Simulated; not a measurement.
`B[CH2][SnH2][Cl]`, relaxed with RKS PBE0-D4/def2-TZVP from a PBE-D4/def2-SVP geometry. The force threshold is 0.005 eV/Å; the program also tests the step.

The species carries charge 0 and has multiplicity 1. Sn: def2 effective core potential.

Start:

```xyz
10

B     0.751   -0.539   -1.278
C     0.947    0.507   -0.180
Sn   -0.873   -0.083    0.962
Cl   -2.370    1.737    0.649
H     0.038   -0.300   -2.237
H     1.218   -1.661   -1.157
H     0.721    1.570   -0.395
H     1.758    0.386    0.564
H    -0.479   -0.126    2.642
H    -1.711   -1.492    0.430
```

```json
{"step": "1", "energy (eV)": "-20160.5224", "largest force (eV/Å)": "0.551", "largest move (Å)": "0.000"}
{"step": "2", "energy (eV)": "-20160.5674", "largest force (eV/Å)": "0.235", "largest move (Å)": "0.071"}
{"step": "3", "energy (eV)": "-20160.5760", "largest force (eV/Å)": "0.079", "largest move (Å)": "0.030"}
{"step": "4", "energy (eV)": "-20160.5771", "largest force (eV/Å)": "0.044", "largest move (Å)": "0.018"}
{"step": "5", "energy (eV)": "-20160.5774", "largest force (eV/Å)": "0.020", "largest move (Å)": "0.015"}
{"step": "6", "energy (eV)": "-20160.5774", "largest force (eV/Å)": "0.020", "largest move (Å)": "0.006"}
{"step": "7", "energy (eV)": "-20160.5776", "largest force (eV/Å)": "0.011", "largest move (Å)": "0.036"}
{"step": "8", "energy (eV)": "-20160.5776", "largest force (eV/Å)": "0.012", "largest move (Å)": "0.021"}
{"step": "9", "energy (eV)": "-20160.5777", "largest force (eV/Å)": "0.010", "largest move (Å)": "0.006"}
{"step": "10", "energy (eV)": "-20160.5777", "largest force (eV/Å)": "0.013", "largest move (Å)": "0.012"}
{"step": "11", "energy (eV)": "-20160.5777", "largest force (eV/Å)": "0.009", "largest move (Å)": "0.012"}
{"step": "12", "energy (eV)": "-20160.5777", "largest force (eV/Å)": "0.007", "largest move (Å)": "0.006"}
{"step": "13", "energy (eV)": "-20160.5777", "largest force (eV/Å)": "0.005", "largest move (Å)": "0.002"}
```

End:

```xyz
10

B     0.737   -0.515   -1.297
C     0.927    0.469   -0.155
Sn   -0.860   -0.070    0.978
Cl   -2.368    1.663    0.572
H     0.041   -0.232   -2.231
H     1.193   -1.621   -1.226
H     0.750    1.529   -0.341
H     1.741    0.305    0.551
H    -0.510   -0.028    2.643
H    -1.651   -1.500    0.505
```

Hardware: 4 threads of an Arm Neoverse V1 on a shared host. Wall time 45 s, peak host memory 0.49 GiB.
